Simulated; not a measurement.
A geometry optimisation was started from the structure below. Hexafluorodisilane (intended: SMILES F[Si](F)(F)[Si](F)(F)F), positions of Si5 and F7 exchanged.

```xyz
8

F      1.9078    -0.2976    -1.2278
Si     1.1150    -0.0630     0.1202
F      1.7705     1.2355     0.7442
F      1.6069    -1.2409     1.0548
Si    -1.7697    -1.2322    -0.7557
F     -1.6106     1.2485    -1.0424
F     -1.1140     0.0612    -0.1222
F     -1.9059     0.2885     1.2289
```
Charge 0, spin multiplicity 1.

Calculation: PBE0/def2-TZVP, restricted.

After 54 energy evaluations the energy has fallen by 396.1 kcal/mol and it ends as a complex of F4Si + F2Si (closest contact F7···F8 3.0 Å), SMILES F[Si](F)(F)F.F[Si]F. Against the start: No longer counted as bonds: Si5–F7 (1.58 → 3.22 Å), F6–F7 (1.58 → 3.32 Å), F7–F8 (1.58 → 2.95 Å). Newly counted as bonds: Si2–F7 (2.25 → 1.57 Å), Si5–F6 (2.50 → 1.60 Å), Si5–F8 (2.50 → 1.61 Å). The end point (C1): very flat minimum (lowest mode 16 cm⁻¹; its symmetry is not resolved).

Final geometry:
```xyz
8

F      2.7753    -0.3663    -0.6882
Si     1.3874    -0.1992     0.0102
F      1.1414     1.3101     0.3141
F      1.3744    -1.0287     1.3317
Si    -2.7828    -0.1493    -0.1255
F     -2.4410     1.1690    -0.9667
F      0.2759    -0.7360    -0.9566
F     -1.7305     0.0004     1.0811
```

Another start of this set ends 29.4 kcal/mol lower at this level (the intended structure, SMILES F[Si](F)(F)[Si](F)(F)F; D3d). Distances between the pieces and their soft modes are only loosely converged. Bonds are judged by distance (1.2 times the sum of covalent radii, 1.32 for bridging hydrogen, 1.5 where pieces are held stiffly; atoms across a flat four-ring of two O, N, S or halogen bridges, and doubly bridged s-block atoms, are not joined).

The first relaxation and Hessian took about 14 core-minutes (a rough figure).
